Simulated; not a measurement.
The nuclear charge of the francium ion Fr+ is varied continuously with 86 electrons held in [Rn]. Calculated with a radial shooting solver on a logarithmic mesh with Libxc functionals: Dirac Kohn-Sham, PBEsol, spin-unpolarised, spherical densities, point nucleus. By the Hellmann-Feynman theorem dE/dZ = E(electron-nucleus)/Z, the electronic potential at the nucleus.

| Z | E (hartree) | E(electron-nucleus)/Z (hartree) | HOMO | e(HOMO) (eV) | <r> HOMO (bohr) |
|---|---|---|---|---|---|
| 86.5 | -23967.0939 | -707.127 | 6p3/2 | -11.291 | 2.441 |
| 86.6 | -24037.8754 | -708.503 | 6p3/2 | -12.241 | 2.414 |
| 86.7 | -24108.7945 | -709.880 | 6p3/2 | -13.207 | 2.389 |
| 86.8 | -24179.8514 | -711.259 | 6p3/2 | -14.189 | 2.365 |
| 86.9 | -24251.0464 | -712.640 | 6p3/2 | -15.187 | 2.342 |
| 87 | -24322.3794 | -714.022 | 6p3/2 | -16.200 | 2.319 |
| 87.1 | -24393.8508 | -715.406 | 6p3/2 | -17.228 | 2.298 |
| 87.2 | -24465.4606 | -716.792 | 6p3/2 | -18.271 | 2.277 |
| 87.3 | -24537.2091 | -718.179 | 6p3/2 | -19.329 | 2.256 |
| 87.4 | -24609.0965 | -719.568 | 6p3/2 | -20.401 | 2.236 |
| 87.5 | -24681.1228 | -720.959 | 6p3/2 | -21.488 | 2.217 |
| 87.6 | -24753.2884 | -722.352 | 6p3/2 | -22.588 | 2.199 |
| 87.7 | -24825.5933 | -723.746 | 6p3/2 | -23.702 | 2.180 |
| 87.8 | -24898.0377 | -725.143 | 6p3/2 | -24.829 | 2.163 |
| 87.9 | -24970.6219 | -726.541 | 6p3/2 | -25.970 | 2.146 |
| 88 | -25043.3460 | -727.941 | 6p3/2 | -27.125 | 2.129 |

The central difference of E at Z = 87 is -714.022 hartree, to compare with the third column; the second derivative is -13.8 hartree.

Time and hardware: 16 timed runs behind this took 0.21 to 0.22 s of wall time each (median 0.21 s), on one thread (processor not recorded).
